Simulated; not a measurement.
Results of a calculation; reference values are marked as such.
All-electron atom: Mc in [Rn] 5f14 6d10 7s2 7p3 (a chosen configuration; the ground configuration is not known).

Code: a radial shooting solver on a logarithmic mesh with Libxc functionals. Model: scalar-relativistic Kohn-Sham, PBEsol, spin-polarised, spherical densities, finite nucleus; open shells are filled with parallel spins first; Fermi nuclear charge, rms radius 6.1 fm (estimated from 0.836 A^(1/3) + 0.57 fm).

Energy parts (hartree):
part                        energy
total                  -50415.4411
kinetic                 68402.5829
electron-nucleus      -135863.9625
Hartree                 17753.6390
exchange-correlation     -707.7005

Orbitals (lengths in bohr, moments of r in powers of bohr; <r^-3> diverges for s and p1/2; r(max) is where P^2 peaks):
| orbital | occ. | eigenvalue (hartree) | r(max) | <1/r> | <r^2> | <r^-3> |
|---|---|---|---|---|---|---|
| 1s up | 1 | -7599.327 | 0.004879 | 201.2 | 0.0001276 | - |
| 1s down | 1 | -7599.326 | 0.004879 | 201.2 | 0.0001276 | - |
| 2s up | 1 | -1568.482 | 0.03247 | 47.46 | 0.001847 | - |
| 2s down | 1 | -1568.482 | 0.03247 | 47.46 | 0.001847 | - |
| 2p up | 3 | -1154.492 | 0.03070 | 32.56 | 0.001989 | 132400 |
| 2p down | 3 | -1154.491 | 0.03070 | 32.56 | 0.001989 | 132400 |
| 3s up | 1 | -423.3411 | 0.09461 | 16.76 | 0.01210 | - |
| 3s down | 1 | -423.3406 | 0.09461 | 16.76 | 0.01210 | - |
| 3p up | 3 | -313.3464 | 0.1042 | 12.76 | 0.01491 | 35250 |
| 3p down | 3 | -313.3459 | 0.1042 | 12.76 | 0.01491 | 35250 |
| 3d up | 5 | -250.3081 | 0.08664 | 11.41 | 0.01282 | 2963 |
| 3d down | 5 | -250.3077 | 0.08664 | 11.41 | 0.01282 | 2963 |
| 4s up | 1 | -122.7345 | 0.2100 | 7.303 | 0.05400 | - |
| 4s down | 1 | -122.7340 | 0.2100 | 7.303 | 0.05400 | - |
| 4p up | 3 | -87.19292 | 0.2377 | 5.820 | 0.06979 | 10360 |
| 4p down | 3 | -87.19231 | 0.2377 | 5.820 | 0.06979 | 10360 |
| 4d up | 5 | -63.24815 | 0.2408 | 5.188 | 0.07541 | 823.9 |
| 4d down | 5 | -63.24753 | 0.2408 | 5.188 | 0.07541 | 823.9 |
| 4f up | 7 | -41.52410 | 0.2023 | 4.818 | 0.06766 | 193.4 |
| 4f down | 7 | -41.52351 | 0.2023 | 4.818 | 0.06766 | 193.4 |
| 5s up | 1 | -32.84784 | 0.4170 | 3.472 | 0.2060 | - |
| 5s down | 1 | -32.84676 | 0.4170 | 3.472 | 0.2060 | - |
| 5p up | 3 | -20.92189 | 0.4818 | 2.798 | 0.2809 | 3026 |
| 5p down | 3 | -20.92086 | 0.4818 | 2.798 | 0.2809 | 3026 |
| 5d up | 5 | -12.10466 | 0.5290 | 2.394 | 0.3578 | 214.7 |
| 5d down | 5 | -12.10334 | 0.5290 | 2.394 | 0.3577 | 214.7 |
| 5f up | 7 | -4.10459 | 0.5769 | 1.973 | 0.4975 | 38.19 |
| 5f down | 7 | -4.10281 | 0.5769 | 1.973 | 0.4974 | 38.20 |
| 6s up | 1 | -6.48125 | 0.8167 | 1.606 | 0.8257 | - |
| 6s down | 1 | -6.47844 | 0.8167 | 1.605 | 0.8258 | - |
| 6p up | 3 | -3.15020 | 0.9938 | 1.230 | 1.296 | 651.9 |
| 6p down | 3 | -3.14777 | 0.9940 | 1.230 | 1.294 | 652.1 |
| 6d up | 5 | -0.79657 | 1.254 | 0.8773 | 2.503 | 29.50 |
| 6d down | 5 | -0.78413 | 1.251 | 0.8862 | 2.435 | 30.14 |
| 7s up | 1 | -0.69067 | 1.817 | 0.6200 | 4.819 | - |
| 7s down | 1 | -0.65042 | 1.796 | 0.6333 | 4.648 | - |
| 7p up | 3 | -0.17730 | 2.662 | 0.3876 | 11.90 | 52.77 |
| 7p down | 0 | -0.11181 | 2.618 | 0.3882 | 12.24 | 54.38 |

The highest occupied level is 7p up at -4.825 eV. The density falls to 0.001 e/bohr^3 at r = 4.88 bohr.

The calculation behind this took 0.85 s (wall time) on one thread (processor not recorded).
